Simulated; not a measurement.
The numbers below are computed, except where a source is named.
Dy2+, configuration [Xe] 4f10 (the NIST ground configuration).

Code: a radial shooting solver on a logarithmic mesh with Libxc functionals. Model: scalar-relativistic Kohn-Sham, PBE, spin-unpolarised, spherical densities, point nucleus.

Energy parts (hartree):
part                       energy
total                 -12156.5972
kinetic                13116.7068
electron-nucleus      -29718.5313
Hartree                 4707.9322
exchange-correlation    -262.7048

Orbitals (lengths in bohr, moments of r in powers of bohr; <r^-3> diverges for s and p1/2; r(90%) holds 90 % of the orbital's charge):
orbital,occ.,eigenvalue (hartree),<r^4>,<r^-3>,<1/r>,r(90%)
1s,2,-1972.590,9.910e-07,-,74.58,0.0382
2s,2,-328.9073,0.0001558,-,17.33,0.139
2p,6,-291.8687,0.0001175,12810,16.09,0.129
3s,2,-73.60730,0.005954,-,6.377,0.344
3p,6,-62.23906,0.006265,2725,5.976,0.349
3d,10,-47.63134,0.004955,364.7,5.668,0.330
4s,2,-14.96911,0.1462,-,2.688,0.761
4p,6,-11.22798,0.1930,610.0,2.465,0.817
4d,10,-6.13573,0.3053,68.29,2.172,0.917
5s,2,-2.31647,5.401,-,1.018,1.88
5p,6,-1.44755,11.21,77.05,0.8485,2.26
4f,10,-0.62753,3.398,9.007,1.558,1.52
6s,0,-0.53338,236.8,-,0.3731,4.84
5d,0,-0.49822,90.84,3.412,0.5186,3.84
6p,0,-0.37247,550.7,9.919,0.3032,5.98

The highest occupied level is 4f at -17.076 eV. For comparison, the ionisation energy in NIST's Atomic Spectra Database is 22.89 eV (semi-empirical). In exact Kohn-Sham theory the highest level is minus the ionisation energy, but local and semilocal functionals leave it too shallow, through self-interaction and a potential that decays too fast; potentials with the right tail come closer.

Beside tabulated values, note that spin-unpolarised runs miss the spin-polarisation part of the exchange energy of open shells.

Cost: the run behind this took 0.22 s of wall time on one thread (processor not recorded).
